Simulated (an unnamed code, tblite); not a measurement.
Forces on AlCl2(SMe) (CH3AlCl2S) at its r2SCAN-D4/def2-SVP geometry. Total charge 0; singlet.

The xTB rows come from tblite.

GFN1-xTB (tblite), largest force 0.54 eV/Å:

```xyz
8
positions Å, forces eV/Å
Al    0.913    0.661   -1.252   -0.046   -0.254    0.020
Cl    0.540    2.477   -0.267    0.088   -0.152   -0.174
Cl    2.036    0.653   -3.015   -0.139    0.050    0.234
S     0.168   -1.208   -0.477    0.017    0.538    0.079
C    -0.771   -0.708    1.026   -0.072   -0.180    0.048
H    -0.655    0.360    1.252   -0.055   -0.306   -0.028
H    -0.397   -1.302    1.870   -0.147    0.215   -0.272
H    -1.834   -0.933    0.863    0.354    0.090    0.093
```

GFN2-xTB (tblite), largest force 1.62 eV/Å:

```
Al 0.600 1.369 -0.625
Cl 0.153 -0.807 -0.423
Cl -0.540 -0.018 0.839
S -0.287 -0.480 0.331
C -0.256 0.032 0.385
H 0.029 -0.334 -0.172
H -0.113 0.187 -0.351
H 0.414 0.050 0.016
```

PBE-D4/def2-TZVP (unnamed code), largest force 0.14 eV/Å:

```
Al -0.003 0.065 0.021
Cl -0.004 0.054 0.015
Cl 0.027 -0.005 -0.041
S -0.052 -0.120 0.051
C -0.048 0.031 0.065
H 0.008 -0.080 -0.040
H -0.003 0.036 -0.063
H 0.075 0.018 -0.008
```

Wall time with 8 atoms in the input: PBE-D4/def2-TZVP single point in the unnamed code, 1.8 s on 4 threads, on Arm Neoverse V2. The hosts were shared, and the unnamed code was a development build.
